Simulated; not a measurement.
Reactions of `[AlH2][S][SiH3]`.

Gas-phase electronic energies from the program, PBE0-D4/def2-TZVP geometries. CCSD(T)/CBS is the MP2 limit (def2-TZVPP, def2-QZVPP) plus CCSD(T) − MP2 in def2-TZVPP, frozen cores. This one scheme is used for every species. Double bonds are as drawn, so ΔE can hold a change between cis and trans. Each species was taken in one conformer, which may not be the lowest. Close contacts that the SMILES don't draw, and that count in the energies: Al···F 2.01 Å in `CB(F)[NH][AlH2]`.

(1) Order these by ΔE at CCSD(T)/CBS, lowest first. (An estimate is asked.)
A. `[AlH2][S][SiH3]` + `[OH][AlH][CH2]F` → `F[CH2][AlH][O][SiH3]` + `[AlH2][SH]`
B. `[AlH2][S][SiH3]` + `NC(O)(F)F` → `NC(F)(F)O[SiH3]` + `[AlH2][SH]`
C. `[AlH2][S][SiH3]` + `NBO` → `OB[NH][AlH2]` + `[SiH3]S`
D. `[AlH2][S][SiH3]` + `OP[SiH3]` → `O[P]([AlH2])[SiH3]` + `[SiH3]S`
E. `[AlH2][S][SiH3]` + `ClC1C[SiH2]1` → `[SiH3]C1(Cl)C[SiH2]1` + `[AlH2][SH]`
F. `[AlH2][S][SiH3]` → `[AlH2][SH]` + `[SiH2]`
G. `[AlH2][S][SiH3]` + `CB(N)F` → `CB(F)[NH][AlH2]` + `[SiH3]S`
H. `[AlH2][S][SiH3]` + `F/C=C\S` → `F/C=C/[S][AlH2]` + `[SiH3]S`

Largest T1 diagnostic: 0.014, for `O[P]([AlH2])[SiH3]`.

Results:

(1) A (-10.9 kcal/mol), B (-5.6 kcal/mol), H (+5.4 kcal/mol), G (+7.8 kcal/mol), C (+9.8 kcal/mol), E (+11.9 kcal/mol), D (+20.0 kcal/mol), F (+70.9 kcal/mol).

Wall times of runs on species here (3 to 12 atoms): PBE0-D4/def2-TZVPP single point (18 runs), 0.25 to 6 s each; PBE0-D4/def2-TZVP vibrational analysis (14 runs), 0.9 s to 3.7 min each. They ran on 2 to 4 threads of various AMD EPYC, Arm Neoverse and Intel Xeon processors (where recorded). Some hosts were shared, so the times are rough. The program was a development build.
